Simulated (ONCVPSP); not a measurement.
**holmium: ONCV pseudisation with LDA (Perdew-Zunger), scalar-relativistic reference atom.**

ONCVPSP 4.0.1 was run on this input:

```
# ATOM AND REFERENCE CONFIGURATION
# atsym  z   nc   nv     iexc    psfile
  Ho 67.00   11    2        3      upf
#
#   n    l    f
    1    0    2.00
    2    0    2.00
    2    1    6.00
    3    0    2.00
    3    1    6.00
    3    2   10.00
    4    0    2.00
    4    1    6.00
    4    2   10.00
    5    0    2.00
    5    1    6.00
    4    3   11.00
    6    0    2.00
#
# PSEUDOPOTENTIAL AND OPTIMIZATION
# lmax
    3
#
#   l,   rc,      ep,       ncon, nbas, qcut
    0    2.90    0.00    4    8    2.90
    1    2.50    0.07    4    8    3.20
    2    2.80    0.12    3    8    3.20
    3    1.10    0.00    3    8   14.90
#
# LOCAL POTENTIAL
# lloc, lpopt,  rc(5),   dvloc0
    4    5    1.00    3.00
#
# VANDERBILT-KLEINMAN-BYLANDER PROJECTORs
# l, nproj, debl
    0    3    3.90
    1    2    1.00
    2    1    1.00
    3    3    3.80
#
# MODEL CORE CHARGE
# icmod, fcfact, rcfact
    0    0.00    0.00
#
# LOG DERIVATIVE ANALYSIS
# epsh1, epsh2, depsh
   -2.00    5.00    0.02
#
# OUTPUT GRID
# rlmax, drl
    6.00    0.01
#
# TEST CONFIGURATIONS
# ncnf
    4
# nvcnf
#   n    l    f
    2
    4    3   11.00
    6    0    1.00
#
    2
    4    3   11.00
    6    0    0.00
#
    2
    4    3   10.00
    6    0    0.00
#
    2
    4    3   10.00
    6    0    2.00
#
```

Command:

```bash
oncvpsp.x < Ho.dat > Ho.out
```

Resulting log (shortened: citation, most of the input echo, consistency checks and plot data are left out):

```
ONCVPSP  (Optimized Norm-Conservinng Vanderbilt PSeudopotential)
scalar-relativistic version 4.0.1

#   n    l    f        energy (Ha)
    1    0    2.00    -2.0377660E+03
    2    0    2.00    -3.4088905E+02
    2    1    6.00    -3.0211528E+02
    3    0    2.00    -7.6115499E+01
    3    1    6.00    -6.4268219E+01
    3    2   10.00    -4.9208672E+01
    4    0    2.00    -1.5012967E+01
    4    1    6.00    -1.1112166E+01
    4    2   10.00    -5.8434409E+00
    5    0    2.00    -1.8567441E+00
    5    1    6.00    -9.5539457E-01
    4    3   11.00    -1.2339372E-01
    6    0    2.00    -1.4499858E-01

Reference configufation results
  iterations    36
  all-electron total energy (Ha)   -1.26082738D+04

Begin loop to  construct optimized pseudo wave functions
and semi-local pseudopoentials for all angular momenta

   Wellstate for l =  0  n =  9
     eigenvalue =   3.7550
     asymptotic potential =   4.2550
     half-point radius =  4.5930

   Wellstate for l =  0  n = 11
     eigenvalue =   7.6550
     asymptotic potential =   8.1550
     half-point radius =  4.6442

Calculating optimized projector #   1

 for l=   0

    Fraction of norm inside rc  0.224114
    Optimizing pswf for qcut=   2.89 a_B^-1,  ecut=   4.19 Ha
    Residual kinetic energy error=  3.33D-05 Ha
 ERROR pspot:  first pseudo wave function has node,          program will stop
 ERROR pspot: try changing psp parameters for this l
```

The run stopped because the optimised pseudo-wave of the first projector has a node, so the radial equation cannot be inverted for a potential.

The run took about 0.48 s on one core of a shared server CPU.
